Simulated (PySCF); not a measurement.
Geometry (Å), X unknown:
| atom | x | y | z |
| --- | --- | --- | --- |
| X1 | 0.01 | -0.01 | 0.38 |
| Cl2 | 0.02 | 0.01 | 2.76 |
| C3 | 2.07 | -0.01 | -0.21 |
| H4 | 2.58 | 0.85 | 0.23 |
| H5 | 2.14 | 0.05 | -1.31 |
| H6 | 2.56 | -0.93 | 0.13 |
| C7 | -1.02 | 1.78 | -0.18 |
| H8 | -2.05 | 1.76 | 0.20 |
| H9 | -1.05 | 1.88 | -1.27 |
| H10 | -0.51 | 2.66 | 0.24 |
| C11 | -1.05 | -1.79 | -0.16 |
| H12 | -2.08 | -1.74 | 0.22 |
| H13 | -0.55 | -2.67 | 0.26 |
| H14 | -1.08 | -1.89 | -1.26 |

Total charge 0, multiplicity 1, PBE0-D3(BJ)/def2-SVP geometry.

GIAO shieldings of the other atoms, PBE0, x2c-TZVPall-2c with free s on X and pcSseg-1 elsewhere, two-component X2C with screened spin–orbit coupling, gas phase (PySCF).

| atoms | spin-free (ppm) | with spin–orbit (ppm) |
| --- | --- | --- |
| C3/C7/C11 | 186.0 | 185.6 |
| H4/H5/H6/H8/H9/H10/H12/H13/H14 | 30.84 | 30.71 |

The difference holds spin–orbit coupling.

**Question.** What is X, and roughly what is its own shielding with spin–orbit coupling?

**Answer.** X is tin (Sn); σ = 3187 ppm at X1. The compound is `[CH3][Sn]([CH3])([CH3])[Cl]`, C3H9ClSn.

Run times: of two timed runs behind this (inputs of 14 atoms), the shorter took 60 s of wall time and the longer 3 min, on one thread of Arm Neoverse V1. The hosts were shared, so the times are rough.
